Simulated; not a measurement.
Reactions of `[F][GaH][Cl]`.

Program: an electronic-structure code. Geometries: PBE0-D4/def2-TZVP. ΔE: electronic, gas phase. CBS: MP2 limit from def2 TZ/QZ plus the TZ coupled-cluster correction, frozen cores. This one scheme is used for every species, atoms too. No spin–orbit coupling; open shells (•) take unrestricted orbitals. Elements past krypton have def2 core potentials. For Ga, I outer-core shells are correlated without core-valence functions, so the limit isn't a true one: a few kJ/mol of doubt a bond, and 10 to 20 or more in all where bonds break to atoms. Scalar relativity is left out up to krypton. Each species was taken in one conformer, which may not be the lowest.

Problem. Order these by ΔE at CCSD(T)/CBS, lowest first. (Best estimate.)
A. `[F][GaH][Cl]` + `CC(C)N` → `CC(C)[NH][GaH][F]` + HCl
B. `[F][GaH][Cl]` + `[CH3]`• → `[F][Ga][Cl]`• + CH₄
C. `[F][GaH][Cl]` + H• → `[F][Ga][Cl]`• + H₂
D. `[F][GaH][Cl]` + H₂ → `[F][GaH2]` + HCl
E. `[F][GaH][Cl]` + `C[SiH3]` → `[SiH3][CH2][GaH][Cl]` + H–F
F. `[F][GaH][Cl]` + HI → `[F][GaH][I]` + HCl
G. `[F][GaH][Cl]` + `C#N` → `N#[C][GaH][Cl]` + H–F
H. `[F][GaH][Cl]` + `BF` → `F[BH][GaH][F]` + HCl

Solution. B (-27.0 kcal/mol), C (-24.2 kcal/mol), F (-3.4 kcal/mol), G (+10.6 kcal/mol), A (+15.4 kcal/mol), E (+17.7 kcal/mol), D (+24.3 kcal/mol), H (+34.3 kcal/mol).

Largest T1 diagnostic: 0.016, for `[F][Ga][Cl]`•.

Wall-clock times of runs on species here (2 to 15 atoms): PBE0-D4/def2-TZVP relaxation (18 runs), 0.15 to 70 s each on 2 to 4 threads, plus one NVIDIA H100 GPU for one of the runs; PBE0-D4/def2-TZVP vibrational analysis (17 runs), 0.15 s to 2.8 min each on 2 to 4 threads. They ran on various AMD EPYC, Arm Neoverse and Intel Xeon processors (where recorded). Some hosts and some GPUs were shared, so the times are rough. The program was a development build.
